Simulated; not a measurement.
Consider the substitution at a C–Al bond: `[CH3][AlH][NH][AlH2]` + `[OH][AlH][SH]` → `C[O][AlH][SH]` + `[AlH2][NH][AlH2]`.

Program: an electronic-structure code. Geometries: PBE0-D4/def2-TZVP. ΔE: electronic, gas phase. CBS: MP2 limit from def2 TZ/QZ plus the TZ coupled-cluster correction, frozen cores. Functionals use def2-TZVPP. B3LYP here is the variant with VWN-RPA as its local correlation; programs differ in this. Each species was taken in one conformer, which may not be the lowest.

```tsv
level	ΔE (kJ/mol)	difference from CCSD(T)/CBS
r2SCAN-D4	105.2	-0.5
PBE0-D4	102.3	-3.4
B3LYP-D4	96.3	-9.4
r2SCAN0-D4	105.0	-0.7
CAM-B3LYP-D4	95.6	-10.1
ωB97X-V	96.3	-9.4
PBE	101.9	-3.8
CAM-B3LYP	95.4	-10.3
LC-ωPBE	102.6	-3.1
MP2/def2-TZVPP	108.8	3.1
SCS-MP2/def2-TZVPP	99.8	-5.9
CCSD(T)/def2-TZVPP	101.6	-4.1
MP2/def2-QZVPP	111.0	5.3
SCS-MP2/def2-QZVPP	102.3	-3.4
HF/CBS(def2)	83.6	-22.1
MP2/CBS(def2)	112.9	7.2
CCSD(T)/CBS	105.7	0
```

Task: What do rigid-rotor, harmonic-oscillator terms from PBE0-D4/def2-TZVP frequencies (298.15 K, 1 bar) make of the CCSD(T)/CBS value? (An estimate is asked.)

Result: the program gave: ΔZPE = -1.4 kJ/mol, ΔH = +103.8 kJ/mol, ΔS = -5 J/(mol·K), ΔG = +105.4 kJ/mol. Modes under 50 cm⁻¹ make the entropy rough.

Largest T1 diagnostic among the species: 0.012.

At CCSD(T), def2-SVP lies −25.8 kJ/mol from the extrapolated value and def2-TZVPP −4.1 kJ/mol. In def2-TZVPP, CCSD(T) changes the Hartree–Fock value by +17.7 kJ/mol (the triples alone add +1.6 kJ/mol) and MP2 changes it by +24.9 kJ/mol. Leaving LDA and LC-ωPBE aside and taking each functional with its dispersion term where it has one, the values, not all of them listed here, spread over 10.6 kJ/mol, from B97M-V to r2SCANh-D4.

CCSD(T)/CBS has its own doubt, a few kJ/mol and more with outer-core shells, so smaller differences from it don't rank the levels.

Wall times of runs on species here (6 to 11 atoms): CCSD(T)/def2-SVP single point (4 runs), 0.7 to 4 s each; B3LYP-D4/def2-TZVPP single point (4 runs), 2 to 7.5 s each; r2SCAN0-D4/def2-TZVPP single point (4 runs), 2.1 to 8.5 s each; B97M-V/def2-TZVPP single point (4 runs), 4 to 16 s each; MP2/def2-QZVPP single point (4 runs), 7.5 to 35 s each; PBE0-D4/def2-TZVP vibrational analysis (4 runs), 43 s to 3.6 min each. They ran on 2 threads of Arm Neoverse V1 or Intel Xeon at 2.8 GHz (where recorded). Some hosts were shared, and the program was a development build.
